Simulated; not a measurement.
C₁₇H₁₃F₉O₃S₂⁺, that is methyldiphenylsulfonium nonaflate with one electron fewer. Total charge 1; doublet. Geometry r2SCAN-D4/def2-SVP, that of the neutral singlet; atoms count from 1.

```xyz
44

C     1.519   -2.274   -0.047
S     0.243   -1.085    0.437
C    -1.038   -1.356   -0.775
C    -1.462   -2.621   -1.201
C    -2.437   -2.700   -2.198
C    -2.963   -1.531   -2.762
C    -2.516   -0.277   -2.338
C    -1.543   -0.179   -1.340
C    -0.358   -1.816    1.971
C    -1.576   -2.486    2.117
C    -1.938   -2.947    3.387
C    -1.096   -2.736    4.483
C     0.110   -2.043    4.321
C     0.483   -1.563    3.065
H     1.127   -3.298   -0.008
H     2.342   -2.104    0.658
H     1.831   -1.955   -1.050
H    -1.046   -3.534   -0.768
H    -2.780   -3.680   -2.541
H    -3.721   -1.602   -3.547
H    -2.913    0.635   -2.793
H    -1.152    0.790   -1.020
H    -2.243   -2.638    1.265
H    -2.889   -3.471    3.516
H    -1.388   -3.100    5.471
H     0.759   -1.857    5.181
H     1.403   -0.983    2.922
O     3.871    1.639   -0.412
S     2.596    1.033   -0.033
O     1.795    0.429   -1.143
O     2.600    0.197    1.203
C     1.523    2.475    0.489
F     0.241    2.046    0.647
F     1.955    2.926    1.681
C     1.495    3.704   -0.452
F     2.692    4.305   -0.421
F     0.570    4.563    0.057
C     1.114    3.452   -1.931
F     2.139    2.885   -2.572
F     0.028    2.644   -1.997
C     0.739    4.747   -2.700
F     0.690    4.468   -4.004
F    -0.456    5.198   -2.322
F     1.648    5.700   -2.499
```

Single mean-field runs in def2-TZVP are fitted with def2-universal-jkfit.

(1) Estimate the Mulliken populations of the heavy atoms from the PBE0/def2-TZVP orbitals of the program.

(2) Where does the spin sit?

(3) And the Mayer bond orders between heavy atoms (over 0.3)?

## Answers

(1) 
```csv
atom,charge (e),spin (α − β)
C1,-0.39,0.01
S2,0.23,0.03
C3,0.16,0.00
C4,-0.25,0.00
C5,-0.10,0.01
C6,-0.08,0.00
C7,-0.14,0.00
C8,-0.12,0.01
C9,0.18,0.08
C10,-0.19,-0.02
C11,-0.10,0.05
C12,-0.08,0.09
C13,-0.12,-0.03
C14,-0.21,0.05
O28,-0.27,0.28
S29,0.82,-0.12
O30,-0.32,0.37
O31,-0.40,0.20
C32,0.25,0.00
F33,-0.15,0.00
F34,-0.11,0.00
C35,0.26,0.00
F36,-0.12,0.00
F37,-0.13,0.00
C38,0.26,0.00
F39,-0.13,0.00
F40,-0.17,0.00
C41,0.42,0.00
F42,-0.13,0.00
F43,-0.13,0.00
F44,-0.12,0.00
```
Mulliken values depend strongly on the basis.

(2) Summed by element: C 0.25, S -0.10, H -0.01, O 0.85, F 0.00, of 1 unpaired in all. Largest on single atoms: O30 0.37, O28 0.28, O31 0.20.

(3) C1–S2 0.96 (1.81 Å); S2–C3 0.96 (1.78 Å); S2–C9 0.94 (1.80 Å); C3–C4 1.28 (1.40 Å); C3–C8 1.36 (1.40 Å); C4–C5 1.47 (1.40 Å); C5–C6 1.40 (1.40 Å); C6–C7 1.42 (1.40 Å); C7–C8 1.43 (1.40 Å); C9–C10 1.36 (1.40 Å); C9–C14 1.29 (1.40 Å); C10–C11 1.46 (1.40 Å); C11–C12 1.36 (1.40 Å); C12–C13 1.40 (1.40 Å); C13–C14 1.46 (1.40 Å); O28–S29 1.80 (1.46 Å); S29–O30 1.51 (1.50 Å); S29–O31 1.64 (1.49 Å); S29–C32 0.82 (1.87 Å); C32–F33 1.08 (1.36 Å); C32–F34 1.16 (1.35 Å); C32–C35 0.94 (1.55 Å); C35–F36 1.14 (1.34 Å); C35–F37 1.11 (1.36 Å); C35–C38 0.95 (1.55 Å); C38–F39 1.12 (1.34 Å); C38–F40 1.06 (1.35 Å); C38–C41 0.96 (1.55 Å); C41–F42 1.17 (1.33 Å); C41–F43 1.18 (1.33 Å); C41–F44 1.17 (1.33 Å).
